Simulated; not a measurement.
**Nudged elastic band run: CH$_{2}$OTe**

Input:

```yaml
crystal:
  periodic: [false, false, false]
  atoms:
    - { symbol: O, position_ang: [-1.238661, -0.72392, 1.18433] }
    - { symbol: C, position_ang: [-0.587244, -0.356851, 0.261943] }
    - { symbol: Te, position_ang: [1.275315, 0.718333, 0.483122] }
    - { symbol: H, position_ang: [-0.868034, -0.528212, -0.805727] }
    - { symbol: H, position_ang: [1.468624, 0.816949, -1.165067] }
basis:
  gaussian: { orbitals: def2-SVP }
hamiltonian:
  xc: cam_b3lyp
neb:
  order_check: false
  images: 7
  f_tol: 0.03
  max_iterations: 60
  final_atoms:
    - { symbol: O, position_ang: [-0.2381948, -0.16184984, -1.04846136] }
    - { symbol: C, position_ang: [-0.25004762, -0.16383081, 0.26240711] }
    - { symbol: Te, position_ang: [1.11825997, 0.63034815, 1.46106649] }
    - { symbol: H, position_ang: [-1.14310214, -0.67783187, 0.64113746] }
    - { symbol: H, position_ang: [0.56308459, 0.29946338, -1.3575487] }
  initial_path:
    images:
      - { positions_ang: [[-1.238661, -0.72392, 1.18433], [-0.587244, -0.356851, 0.261943], [1.275315, 0.718333, 0.483122], [-0.868034, -0.528212, -0.805727], [1.468624, 0.816949, -1.165067]] }
      - { positions_ang: [[-1.19589223, -0.56841685, 1.11614177], [-0.52449716, -0.34436355, 0.19874753], [1.36645457, 0.62913075, 0.39572935], [-0.79809275, -0.60815392, -0.82025578], [1.20202757, 0.81810257, -0.93176186]] }
      - { positions_ang: [[-1.15312347, -0.4129137, 1.04795353], [-0.46175031, -0.33187611, 0.13555207], [1.45759414, 0.53992849, 0.30833669], [-0.7281515, -0.68809583, -0.83478456], [0.93543115, 0.81925615, -0.69845672]] }
      - { positions_ang: [[-1.1103547, -0.25741055, 0.9797653], [-0.39900347, -0.31938866, 0.0723566], [1.54873371, 0.45072624, 0.22094404], [-0.65821025, -0.76803775, -0.84931335], [0.66883472, 0.82040972, -0.46515158]] }
      - { positions_ang: [[-1.06758594, -0.1019074, 0.91157706], [-0.33625663, -0.30690121, 0.00916113], [1.63987328, 0.36152398, 0.13355138], [-0.588269, -0.84797966, -0.86384213], [0.40223829, 0.8215633, -0.23184645]] }
      - { positions_ang: [[-0.86023815, -0.11689301, 0.42156746], [-0.31470438, -0.27113361, 0.07247262], [1.50946995, 0.42873002, 0.46543016], [-0.72697729, -0.80544272, -0.48759723], [0.44244987, 0.69103832, -0.51327201]] }
      - { positions_ang: [[-0.65289037, -0.13187862, -0.06844215], [-0.29315212, -0.23536601, 0.13578412], [1.37906662, 0.49593607, 0.79730894], [-0.86568557, -0.76290577, -0.11135233], [0.48266144, 0.56051334, -0.79469757]] }
      - { positions_ang: [[-0.44554259, -0.14686423, -0.55845176], [-0.27159987, -0.19959841, 0.19909561], [1.2486633, 0.56314211, 1.12918772], [-1.00439385, -0.72036882, 0.26489256], [0.52287302, 0.42998836, -1.07612314]] }
      - { positions_ang: [[-0.2381948, -0.16184984, -1.04846136], [-0.25004762, -0.16383081, 0.26240711], [1.11825997, 0.63034815, 1.46106649], [-1.14310214, -0.67783187, 0.64113746], [0.56308459, 0.29946338, -1.3575487]] }
```

Run as:

```bash
$ dft run input.yaml --threads 1 --pin off --max-ram 2048MiB --backend cpu --events-out ev --progress --plain --runs-dir out
```

Output, in part (warnings, iteration lines):

```
NEB end point (image 0): max|allowed force component| = 3.805e-3 eV/Å (the criterion of neb.relax_end_points is 1.000e-2)
NEB end point (image 8): max|allowed force component| = 6.522e-3 eV/Å (the criterion of neb.relax_end_points is 1.000e-2)
NEB iter   1: max|band force component| = 1.411e3 eV/Å  barrier→ = 281.9887 eV  barrier← = 281.8394 eV  Δτ_max = 0.1949 Å  (258 SCF iters)
NEB iter   2: max|band force component| = 1.406e3 eV/Å  barrier→ = 271.1524 eV  barrier← = 271.0031 eV  Δτ_max = 0.1931 Å  (274 SCF iters)
NEB iter   3: max|band force component| = 5.398e2 eV/Å  barrier→ = 110.7303 eV  barrier← = 110.5810 eV  Δτ_max = 0.1918 Å  (281 SCF iters)
NEB iter   4: max|band force component| = 2.862e2 eV/Å  barrier→ = 57.3193 eV  barrier← = 57.1700 eV  Δτ_max = 0.1942 Å  (274 SCF iters)
NEB iter   5: max|band force component| = 1.154e2 eV/Å  barrier→ = 29.3197 eV  barrier← = 29.1704 eV  Δτ_max = 0.1976 Å  (273 SCF iters)
NEB iter   6: max|band force component| = 5.282e1 eV/Å  barrier→ = 15.9968 eV  barrier← = 15.8475 eV  Δτ_max = 0.2000 Å  (286 SCF iters)
NEB iter   7: max|band force component| = 2.573e1 eV/Å  barrier→ = 9.8353 eV  barrier← = 9.6860 eV  Δτ_max = 0.2000 Å  (270 SCF iters)
NEB iter   8: max|band force component| = 1.502e1 eV/Å  barrier→ = 7.4172 eV  barrier← = 7.2679 eV  Δτ_max = 0.2000 Å  (266 SCF iters)
NEB iter   9: max|band force component| = 7.787e0 eV/Å  barrier→ = 5.4872 eV  barrier← = 5.3379 eV  Δτ_max = 0.1211 Å  (261 SCF iters)
NEB iter  10: max|band force component| = 4.891e0 eV/Å  barrier→ = 4.8866 eV  barrier← = 4.7373 eV  Δτ_max = 0.1532 Å  (248 SCF iters)
NEB iter  11: max|band force component| = 3.445e0 eV/Å  barrier→ = 4.9670 eV  barrier← = 4.8177 eV  Δτ_max = 0.1923 Å  (254 SCF iters)
NEB iter  12: max|band force component| = 2.676e0 eV/Å  barrier→ = 4.7758 eV  barrier← = 4.6265 eV  Δτ_max = 0.1933 Å  (253 SCF iters)
NEB iter  13: max|band force component| = 3.138e0 eV/Å  barrier→ = 4.7149 eV  barrier← = 4.5656 eV  Δτ_max = 0.1005 Å  (250 SCF iters)
NEB iter  14: max|band force component| = 1.697e0 eV/Å  barrier→ = 4.9391 eV  barrier← = 4.7898 eV  Δτ_max = 0.1956 Å  (248 SCF iters)
NEB iter  15: max|band force component| = 1.587e0 eV/Å  barrier→ = 5.2712 eV  barrier← = 5.1219 eV  Δτ_max = 0.1379 Å  (258 SCF iters)
NEB iter  16: max|band force component| = 1.144e0 eV/Å  barrier→ = 5.1124 eV  barrier← = 4.9631 eV  Δτ_max = 0.1873 Å  (250 SCF iters)
NEB iter  17: max|band force component| = 2.310e0 eV/Å  barrier→ = 4.3922 eV  barrier← = 4.2429 eV  Δτ_max = 0.0971 Å  (249 SCF iters)
NEB iter  18: max|band force component| = 1.572e0 eV/Å  barrier→ = 4.2432 eV  barrier← = 4.0939 eV  Δτ_max = 0.1694 Å  (252 SCF iters)
NEB iter  19: max|band force component| = 1.098e0 eV/Å  barrier→ = 5.0650 eV  barrier← = 4.9157 eV  Δτ_max = 0.1030 Å  (240 SCF iters)
NEB iter  20: max|band force component| = 1.192e0 eV/Å  barrier→ = 4.9067 eV  barrier← = 4.7574 eV  Δτ_max = 0.0519 Å  (245 SCF iters)
NEB iter  21: max|band force component| = 8.476e-1 eV/Å  barrier→ = 4.6575 eV  barrier← = 4.5082 eV  Δτ_max = 0.1008 Å  (244 SCF iters)
NEB iter  22: max|band force component| = 8.610e-1 eV/Å  barrier→ = 4.5441 eV  barrier← = 4.3948 eV  Δτ_max = 0.0994 Å  (233 SCF iters)
NEB iter  23: max|band force component| = 2.111e0 eV/Å  barrier→ = 3.7217 eV  barrier← = 3.5724 eV  Δτ_max = 0.0439 Å  (234 SCF iters)
NEB iter  24: max|band force component| = 1.340e0 eV/Å  barrier→ = 3.5560 eV  barrier← = 3.4067 eV  Δτ_max = 0.1016 Å  (228 SCF iters)
NEB iter  25: max|band force component| = 1.651e0 eV/Å  barrier→ = 3.7955 eV  barrier← = 3.6462 eV  Δτ_max = 0.0489 Å  (233 SCF iters)
NEB iter  26: max|band force component| = 1.076e0 eV/Å  barrier→ = 3.8656 eV  barrier← = 3.7163 eV  Δτ_max = 0.0532 Å  (224 SCF iters)
NEB iter  27: max|band force component| = 2.456e0 eV/Å  barrier→ = 4.1327 eV  barrier← = 3.9834 eV  CI = image 6  Δτ_max = 0.1043 Å  (219 SCF iters)
NEB iter  28: max|band force component| = 1.533e0 eV/Å  barrier→ = 4.3271 eV  barrier← = 4.1778 eV  CI = image 6  Δτ_max = 0.0514 Å  (221 SCF iters)
NEB iter  29: max|band force component| = 1.460e0 eV/Å  barrier→ = 4.1902 eV  barrier← = 4.0409 eV  CI = image 6  Δτ_max = 0.1031 Å  (231 SCF iters)
NEB iter  30: max|band force component| = 1.507e0 eV/Å  barrier→ = 4.0144 eV  barrier← = 3.8651 eV  CI = image 6  Δτ_max = 0.1031 Å  (225 SCF iters)
NEB iter  31: max|band force component| = 8.158e-1 eV/Å  barrier→ = 3.8796 eV  barrier← = 3.7303 eV  CI = image 6  Δτ_max = 0.1034 Å  (252 SCF iters)
NEB iter  32: max|band force component| = 2.435e0 eV/Å  barrier→ = 3.5320 eV  barrier← = 3.3827 eV  CI = image 6  Δτ_max = 0.0524 Å  (249 SCF iters)
NEB iter  33: max|band force component| = 2.353e0 eV/Å  barrier→ = 3.6819 eV  barrier← = 3.5326 eV  CI = image 6  Δτ_max = 0.0526 Å  (249 SCF iters)
NEB iter  34: max|band force component| = 1.699e0 eV/Å  barrier→ = 3.8125 eV  barrier← = 3.6632 eV  CI = image 6  Δτ_max = 0.1058 Å  (245 SCF iters)
NEB iter  35: max|band force component| = 2.353e0 eV/Å  barrier→ = 3.5630 eV  barrier← = 3.4137 eV  CI = image 6  Δτ_max = 0.0519 Å  (252 SCF iters)
NEB iter  36: max|band force component| = 2.618e0 eV/Å  barrier→ = 3.4924 eV  barrier← = 3.3431 eV  CI = image 6  Δτ_max = 0.1042 Å  (247 SCF iters)
NEB iter  37: max|band force component| = 2.179e0 eV/Å  barrier→ = 3.2382 eV  barrier← = 3.0889 eV  CI = image 6  Δτ_max = 0.1907 Å  (240 SCF iters)
NEB iter  38: max|band force component| = 3.805e0 eV/Å  barrier→ = 3.1817 eV  barrier← = 3.0324 eV  CI = image 6  Δτ_max = 0.0996 Å  (253 SCF iters)
NEB iter  39: max|band force component| = 2.928e0 eV/Å  barrier→ = 2.9522 eV  barrier← = 2.8029 eV  CI = image 6  Δτ_max = 0.0997 Å  (248 SCF iters)
NEB iter  40: max|band force component| = 3.214e0 eV/Å  barrier→ = 3.1059 eV  barrier← = 2.9566 eV  CI = image 6  Δτ_max = 0.1984 Å  (245 SCF iters)
NEB iter  41: max|band force component| = 2.514e0 eV/Å  barrier→ = 3.1459 eV  barrier← = 2.9966 eV  CI = image 6  Δτ_max = 0.1941 Å  (241 SCF iters)
NEB iter  42: max|band force component| = 2.840e0 eV/Å  barrier→ = 2.6626 eV  barrier← = 2.5133 eV  CI = image 6  Δτ_max = 0.1975 Å  (253 SCF iters)
NEB iter  43: max|band force component| = 3.129e0 eV/Å  barrier→ = 3.2903 eV  barrier← = 3.1410 eV  CI = image 6  Δτ_max = 0.1934 Å  (252 SCF iters)
NEB iter  44: max|band force component| = 2.503e0 eV/Å  barrier→ = 2.8380 eV  barrier← = 2.6887 eV  CI = image 6  Δτ_max = 0.1988 Å  (256 SCF iters)
NEB iter  45: max|band force component| = 3.373e0 eV/Å  barrier→ = 3.2011 eV  barrier← = 3.0518 eV  CI = image 6  Δτ_max = 0.0995 Å  (255 SCF iters)
NEB iter  46: max|band force component| = 2.357e0 eV/Å  barrier→ = 3.5403 eV  barrier← = 3.3910 eV  CI = image 6  Δτ_max = 0.2000 Å  (246 SCF iters)
NEB iter  47: max|band force component| = 2.015e0 eV/Å  barrier→ = 3.6126 eV  barrier← = 3.4633 eV  CI = image 6  Δτ_max = 0.2000 Å  (230 SCF iters)
NEB iter  48: max|band force component| = 1.964e0 eV/Å  barrier→ = 3.5957 eV  barrier← = 3.4464 eV  CI = image 6  Δτ_max = 0.1002 Å  (254 SCF iters)
NEB iter  49: max|band force component| = 1.821e0 eV/Å  barrier→ = 3.5780 eV  barrier← = 3.4287 eV  CI = image 6  Δτ_max = 0.0991 Å  (250 SCF iters)
NEB iter  50: max|band force component| = 1.892e0 eV/Å  barrier→ = 3.5680 eV  barrier← = 3.4187 eV  CI = image 6  Δτ_max = 0.0497 Å  (249 SCF iters)
NEB iter  51: max|band force component| = 1.490e0 eV/Å  barrier→ = 3.5591 eV  barrier← = 3.4098 eV  CI = image 6  Δτ_max = 0.0495 Å  (250 SCF iters)
NEB iter  52: max|band force component| = 1.396e0 eV/Å  barrier→ = 3.5449 eV  barrier← = 3.3956 eV  CI = image 6  Δτ_max = 0.0997 Å  (233 SCF iters)
NEB iter  53: max|band force component| = 1.512e0 eV/Å  barrier→ = 3.5113 eV  barrier← = 3.3620 eV  CI = image 6  Δτ_max = 0.0995 Å  (244 SCF iters)
NEB iter  54: max|band force component| = 1.334e0 eV/Å  barrier→ = 3.4729 eV  barrier← = 3.3236 eV  CI = image 6  Δτ_max = 0.0992 Å  (246 SCF iters)
NEB iter  55: max|band force component| = 1.392e0 eV/Å  barrier→ = 3.4750 eV  barrier← = 3.3257 eV  CI = image 6  Δτ_max = 0.0995 Å  (248 SCF iters)
NEB iter  56: max|band force component| = 1.294e0 eV/Å  barrier→ = 3.5193 eV  barrier← = 3.3700 eV  CI = image 6  Δτ_max = 0.0493 Å  (249 SCF iters)
NEB iter  57: max|band force component| = 1.375e0 eV/Å  barrier→ = 3.5220 eV  barrier← = 3.3727 eV  CI = image 6  Δτ_max = 0.0978 Å  (238 SCF iters)
NEB iter  58: max|band force component| = 1.847e0 eV/Å  barrier→ = 3.4321 eV  barrier← = 3.2828 eV  CI = image 6  Δτ_max = 0.0492 Å  (244 SCF iters)
NEB iter  59: max|band force component| = 1.817e0 eV/Å  barrier→ = 3.4537 eV  barrier← = 3.3044 eV  CI = image 6  Δτ_max = 0.0493 Å  (223 SCF iters)
NEB iter  60: max|band force component| = 2.282e0 eV/Å  barrier→ = 3.3329 eV  barrier← = 3.1836 eV  CI = image 6  Δτ_max = 0.0491 Å  (225 SCF iters)
Error: NEB band did not converge after 60 iterations: max|band force component| = 2.28e0 eV/Å (threshold 3.0e-2); raise `neb.max_iterations` in a new run, which can start from the last band evaluated (`neb.initial_path`, with `crystal.atoms` and `neb.final_atoms` set to its first and last images), …
```

The run ended unconverged. The band didn't meet its force threshold, so its energies are provisional: the largest band force was still 2.28 eV/Å, and over the last iterations the top moved between 3.33 and 3.45 eV. Neighbouring images lie up to 3.0 Å apart, so the band is torn or far too coarse. The orbitals stay closed-shell, which can raise the energy where a bond breaks towards radicals; this wasn't checked here.

Final band (atoms are numbered from 1 in the order of the input):

| image | path coordinate (Å) | energy (kJ/mol) | Te3–H5 (Å) | O1–H5 (Å) |
| --- | --- | --- | --- | --- |
| 0 | 0.00 | 0.0 | 1.66 | 3.90 |
| 1 | 0.65 | 10.5 | 1.66 | 3.81 |
| 2 | 1.30 | 25.1 | 1.66 | 3.53 |
| 3 | 1.94 | 20.3 | 1.66 | 3.22 |
| 4 | 2.59 | 3.5 | 1.66 | 3.00 |
| 5 | 3.24 | 23.8 | 1.67 | 2.85 |
| 6 | 3.89 | 321.6 | 1.70 | 2.99 |
| 7 | 6.83 | 223.9 | 1.64 | 3.21 |
| 8 | 9.82 | 14.4 | 2.89 | 0.97 |

Run time: 17 min on 1 thread of Arm Neoverse V1 (shared host), peak memory 0.14 GiB.
